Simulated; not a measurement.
Reactions of `[SiH3]C[AsH][SiH3]`.

Program: an electronic-structure code. Geometries: PBE0-D4/def2-TZVP. ΔE: electronic, gas phase. CCSD(T)/CBS adds triple-zeta CCSD(T) − MP2 to the extrapolated MP2 energy (def2 sets, frozen cores). This one scheme is used for every species. DFT in def2-TZVPP. For As, Br, Ga, Ge outer-core shells are correlated without core-valence functions, which leaves a few kJ/mol of doubt a bond. Scalar relativity is left out up to krypton. One conformer a species, not always the lowest.

```tsv
reaction	CCSD(T)/CBS(def2) (kJ/mol)
`[SiH3]C[AsH][SiH3]` + H–F → `[SiH3][AsH2]` + `FC[SiH3]`	91
`[SiH3]C[AsH][SiH3]` + `C[O][Ga]([OH])[Br]` → `C[O][Ga]([Br])[O][SiH3]` + `C[AsH][SiH3]`	-97
`[SiH3]C[AsH][SiH3]` + `O[Si](Cl)(Cl)Cl` → `[SiH3]O[Si](Cl)(Cl)Cl` + `[SiH3]C[AsH2]`	-79
`[SiH3]C[AsH][SiH3]` + `C#CN` → `C#CN[SiH3]` + `C[AsH][SiH3]`	-49
`[SiH3]C[AsH][SiH3]` + H₂S → `[SiH3]CS` + `[SiH3][AsH2]`	28
`[SiH3]C[AsH][SiH3]` + `C[CH]1[S][GeH2]1` → `[SiH3][CH]1[S][GeH2]1` + `C[AsH]C[SiH3]`	7
`[SiH3]C[AsH][SiH3]` + `[CH3][Al]([OH])[SiH3]` → `[CH3][Al]([SiH3])[O][SiH3]` + `C[AsH][SiH3]`	?
`[SiH3]C[AsH][SiH3]` + `C[SiH2]BO` → `C[SiH2]BO[SiH3]` + `C[AsH][SiH3]`	?
```

(1) Fill in the missing values. (An estimate is asked.)

Largest T1 diagnostic: 0.013, for `C[SiH2]BO`.

Answers

(1) Computed: `[SiH3]C[AsH][SiH3]` + `[CH3][Al]([OH])[SiH3]` → `[CH3][Al]([SiH3])[O][SiH3]` + `C[AsH][SiH3]`: -107.1 kJ/mol; `[SiH3]C[AsH][SiH3]` + `C[SiH2]BO` → `C[SiH2]BO[SiH3]` + `C[AsH][SiH3]`: -78.2 kJ/mol.

Wall-clock times of runs on species here: PBE0-D4/def2-TZVP vibrational analysis (15 runs), 1.2 s to 9.2 min each. They ran on 2 to 4 threads of various AMD EPYC, Arm Neoverse and Intel Xeon processors (where recorded), plus one NVIDIA H100 GPU for one of the runs. Some shared hosts and GPUs; development build.
